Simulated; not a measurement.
The numbers below are computed, except where a source is named.
I2+, 51 electrons, occupied as [Kr] 4d10 5s2 5p2.5 4f0.5 (fractional occupations, a model configuration).

Level of theory: scalar-relativistic Kohn-Sham, BP86, spin-polarised, spherical densities, point nucleus; open shells are filled with parallel spins first (spin-orbit coupling, left out, can overturn this in heavy ions) (a radial shooting solver on a logarithmic mesh with Libxc functionals).

Energy parts (eV):
part                       energy
total                 -193640.847
kinetic                203264.044
electron-nucleus      -467410.161
Hartree                 75446.521
exchange-correlation    -4941.252

Orbitals (lengths in bohr, moments of r in powers of bohr; <r^-3> diverges for s and p1/2):
| orbital | occ. | eigenvalue (eV) | <r^2> | <r^-3> |
|---|---|---|---|---|
| 1s up | 1 | -33013.56 | 0.001004 | - |
| 1s down | 1 | -33013.47 | 0.001004 | - |
| 2s up | 1 | -5119.503 | 0.01619 | - |
| 2s down | 1 | -5119.460 | 0.01619 | - |
| 2p up | 3 | -4597.280 | 0.01282 | 5775 |
| 2p down | 3 | -4597.201 | 0.01282 | 5775 |
| 3s up | 1 | -1051.053 | 0.1127 | - |
| 3s down | 1 | -1050.962 | 0.1127 | - |
| 3p up | 3 | -881.8332 | 0.1130 | 1104 |
| 3p down | 3 | -881.7303 | 0.1130 | 1104 |
| 3d up | 5 | -628.3869 | 0.09856 | 152.0 |
| 3d down | 5 | -628.2905 | 0.09855 | 152.0 |
| 4s up | 1 | -202.7047 | 0.6182 | - |
| 4s down | 1 | -202.4689 | 0.6177 | - |
| 4p up | 3 | -149.6600 | 0.7145 | 215.6 |
| 4p down | 3 | -149.4080 | 0.7128 | 215.7 |
| 4d up | 5 | -72.3561 | 0.9914 | 22.36 |
| 4d down | 5 | -71.9573 | 0.9788 | 22.52 |
| 4f up | 0.5 | -6.5110 | 18.14 | 0.2684 |
| 5s up | 1 | -38.3520 | 3.906 | - |
| 5s down | 1 | -36.1880 | 3.875 | - |
| 5p up | 2.5 | -26.6973 | 5.337 | 26.21 |
| 5p down | 0 | -24.4103 | 5.439 | 26.41 |
| 5d up | 0 | -12.5886 | 11.40 | 1.726 |
| 6s up | 0 | -12.0072 | 20.46 | - |
| 6p up | 0 | -9.0789 | 29.38 | 5.239 |

The highest occupied level is 4f up at -6.511 eV. The configuration is held as typed, so some empty levels lie below it. Summed over all electrons, <r^2> = 47.56 bohr^2, which gives a Langevin (diamagnetic) susceptibility term of -37.7 x 10^-6 cm^3/mol. The density falls to 0.001 e/bohr^3 at r = 4.04 bohr.

Run time: the calculation behind this needed 0.28 s (wall time) on one thread (processor not recorded).
